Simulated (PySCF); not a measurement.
Electrostatic solvation of a mixed set.

Level: PBE0/pcSseg-1 in PySCF, non-relativistic, each on one gas-phase PBE0-D3(BJ)/def2-SVP geometry that isn't relaxed in the solvent. The solvent is an IEF-PCM continuum (cavity from Bondi-type radii × 1.2). The model holds no explicit solvent molecules, cavitation or dispersion. Spin–orbit coupling is left out although an atom past zinc is present.

**Question.** Order them by E(solvent) − E(gas) in chloroform (ε = 4.711), most negative first (kJ/mol).
A. `[CH2:1]=[C:2]([CH3:3])[C@@H:4]([CH3:5])[CH2:6][GeH3:7]` with C1–C2–C4–C5 120°, C2–C4–C6–Ge7 52°
B. `[CH3:1][C@H:2]1[CH2:3][CH2:4][CH2:5][GeH2:6][CH2:7]1` with C1–C2–C3–C4 -169°, C2–C3–C4–C5 -68°, C3–C4–C5–Ge6 55°, C4–C5–Ge6–C7 -43°
C. `[CH2:1]=[N:2]/[CH:3]=[CH:4]\[F:5]` with C1–N2–C3–C4 180°
D. `[H]/[N:1]=[CH:2]/[CH:3]=[CH:4]\[F:5]` with N1–C2–C3–C4 -179°

**Answer.** D (-17.3), C (-15.5), A (-5.2), B (-2.5).

```
                    SMILES  charge  ΔE (kJ/mol)  polarisation term (kJ/mol)  HOMO shift (eV)  dipole gas (D)  dipole solvent (D)  atoms
             [H]/N=C/C=C\F       0        -17.3                       -19.2            +0.06            1.27                1.69      9
                 C=N/C=C\F       0        -15.5                       -17.9            +0.04            2.65                3.23      9
C=C(C)[C@@H](C)[CH2][GeH3]       0         -5.2                        -5.7            +0.05            1.04                1.32     21
C[C@H]1CC[CH2][GeH2][CH2]1       0         -2.5                        -2.7            +0.10            0.70                0.87     21
```

The polarisation term is half the interaction of the solute with the induced surface charges.

Run times: 8 timed runs behind this (PBE0/pcSseg-1 NMR shielding; inputs of 9 to 21 atoms) needed 5.1 to 87 s of wall time each (median 31 s), on one thread of AMD EPYC 7R43 or Arm Neoverse N1 (where recorded). Some hosts were shared, so the times are rough.
